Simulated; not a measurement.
The structure below was handed to an optimiser as a first guess. Au2Cl2, start arrangement: both ligands on one centre, atom Au1.

```xyz
4

Au     0.0000     0.0000    -0.0850
Au     0.0000     0.0000     2.6350
Cl     2.0611     0.0000    -1.2750
Cl    -2.0611     0.0000    -1.2750
```
Charge 0, spin multiplicity 1.

### Question
What does the optimisation end at, by PBE0-D3(BJ)/def2-TZVP with def2 ECPs, restricted?

### Answer
After 8 energy evaluations the energy has fallen by 168.7 kJ/mol and the network of the start is kept, and the end is planar, 3 bonds (1 Au with 1 neighbour, 1 Au with 3 neighbours, 2 Cl with 1 neighbour). The end point (C2v): first-order saddle, 44i cm⁻¹. The lowest imaginary mode moves mainly Cl4, Cl3. The symmetry of the start probably held the run here.
Displaced along the imaginary mode, the structure relaxes by a further 22.76 kJ/mol and now the atoms rearrange to a network that is planar, 4 bonds (1 Au with 2 neighbours, 1 Au with 3 neighbours, 1 Cl with 1 neighbour, 1 Cl with 2 neighbours). Newly counted as bonds: Au2–Cl3 (3.33 → 2.38 Å). The end point (Cs): minimum.

Final geometry:
Distances (Å): Au1–Au2 2.728, Au1–Cl3 2.347, Au1–Cl4 2.238, Au2–Cl3 2.382; angles (°): Au2–Au1–Cl3 55.4, Au2–Au1–Cl4 123.8, Cl3–Au1–Cl4 179.2, Au1–Au2–Cl3 54.2, Au1–Cl3–Au2 70.5.

Spin–orbit coupling is left out, which matters for heavy atoms. Bonds are judged by distance (1.2 times the sum of covalent radii, 1.32 for bridging hydrogen, 1.5 where pieces are held stiffly; atoms across a flat four-ring of two O, N, S or halogen bridges, and doubly bridged s-block atoms, are not joined).

The first relaxation and Hessian took roughly 100 core-seconds.
